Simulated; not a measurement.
Results of a calculation; reference values are marked as such.
All-electron atom: the fermium ion Fm0.5+ in [Rn] 5f(up 6, down 6) 7s(up 1, down 0.5) (fractional occupations, a model configuration).

Level of theory: scalar-relativistic Kohn-Sham, BLYP, spin-polarised, spherical densities, finite nucleus; Fermi nuclear charge, rms radius 5.89 fm (estimated from 0.836 A^(1/3) + 0.57 fm) (a radial shooting solver on a logarithmic mesh with Libxc functionals).

Energy parts (Ry):
total: -69388.0391
kinetic: 84779.4308
electron-nucleus: -178568.9301
Hartree: 25504.7553
exchange-correlation: -1103.2951

Orbitals (lengths in bohr, moments of r in powers of bohr; r(max) is where P^2 peaks):
orbital,occ.,eigenvalue (Ry),<1/r>,<r^2>,r(max)
1s up,1,-10478.95,143.7,0.0002050,0.006920
1s down,1,-10478.95,143.7,0.0002050,0.006920
2s up,1,-2025.147,33.95,0.003026,0.04225
2s down,1,-2025.147,33.95,0.003026,0.04225
2p up,3,-1628.118,26.91,0.002844,0.03707
2p down,3,-1628.118,26.91,0.002844,0.03707
3s up,1,-524.6822,12.40,0.01943,0.1203
3s down,1,-524.6822,12.40,0.01943,0.1203
3p up,3,-416.5323,10.46,0.02161,0.1253
3p down,3,-416.5323,10.46,0.02161,0.1253
3d up,5,-334.4274,9.594,0.01814,0.1029
3d down,5,-334.4274,9.594,0.01814,0.1029
4s up,1,-139.9797,5.436,0.08808,0.2669
4s down,1,-139.9796,5.436,0.08808,0.2669
4p up,3,-104.7744,4.666,0.1054,0.2895
4p down,3,-104.7742,4.666,0.1054,0.2895
4d up,5,-73.49735,4.208,0.1139,0.2919
4d down,5,-73.49714,4.208,0.1139,0.2919
4f up,7,-41.86180,3.869,0.1078,0.2496
4f down,7,-41.86163,3.869,0.1078,0.2496
5s up,1,-32.26176,2.518,0.3590,0.5429
5s down,1,-32.26166,2.518,0.3590,0.5429
5p up,3,-20.96288,2.137,0.4642,0.6082
5p down,3,-20.96280,2.137,0.4642,0.6082
5d up,5,-10.25693,1.794,0.6273,0.6779
5d down,5,-10.25668,1.794,0.6273,0.6779
5f up,6,-0.59100,1.207,1.591,0.8249
5f down,6,-0.58946,1.209,1.581,0.8248
6s up,1,-4.62213,1.060,1.757,1.140
6s down,1,-4.62095,1.060,1.756,1.140
6p up,3,-2.06021,0.8021,2.943,1.396
6p down,3,-2.05671,0.8031,2.932,1.396
7s up,1,-0.49977,0.3417,14.97,3.097
7s down,0.5,-0.48296,0.3404,15.17,3.094

The highest occupied level is 7s down at -6.571 eV. The density falls to 0.001 e/bohr^3 at r = 4.69 bohr. Summed over all electrons, <r^2> = 76.33 bohr^2, which gives a Langevin (diamagnetic) susceptibility term of -60.5 x 10^-6 cm^3/mol. The electron density at the nucleus is 1.369e+07 e/bohr^3 (large components only). Spin moment in Bohr magnetons: 0.5. The spin density at the nucleus is 145.8 e/bohr^3 (1s 0.4, 2s 0.1, 3s 0.1, 4s -0.1, 5s 0.2, 6s -1.0, 7s 145.9).

Cost: the calculation behind this took 0.46 s of wall time on one thread (processor not recorded).
